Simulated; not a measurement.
Q: All-electron atom: the californium ion Cf51+ in [Kr] 4d10 4f1. Method: scalar-relativistic Kohn-Sham, revPBE, spin-unpolarised, spherical densities, finite nucleus; Fermi nuclear charge, rms radius 5.84 fm (estimated from 0.836 A^(1/3) + 0.57 fm); computed with a radial shooting solver on a logarithmic mesh with Libxc functionals. Some entries of the table are withheld. Estimate them.

orbital  occ.  eigenvalue (hartree)  r(max) (bohr)
1s          2                   (1)       0.007211
2s          2             -1045.908        0.04370
2p          6                   (2)        0.03806
3s          2             -336.0966            (3)
3p          6             -286.5429         0.1281
3d         10             -248.2208         0.1050
4s          2             -146.6799         0.2672
4p          6                   (4)         0.2849
4d         10                   (5)         0.2818
4f          1                   (6)         0.2321

A: 
(1) 1s eigenvalue (hartree): -5070.750
(2) 2p eigenvalue (hartree): -865.7939
(3) 3s r(max) (bohr): 0.1239
(4) 4p eigenvalue (hartree): -129.1622
(5) 4d eigenvalue (hartree): -114.0649
(6) 4f eigenvalue (hartree): -100.5250

Time and hardware: the run behind this took 0.12 s (wall time) on one thread (processor not recorded).
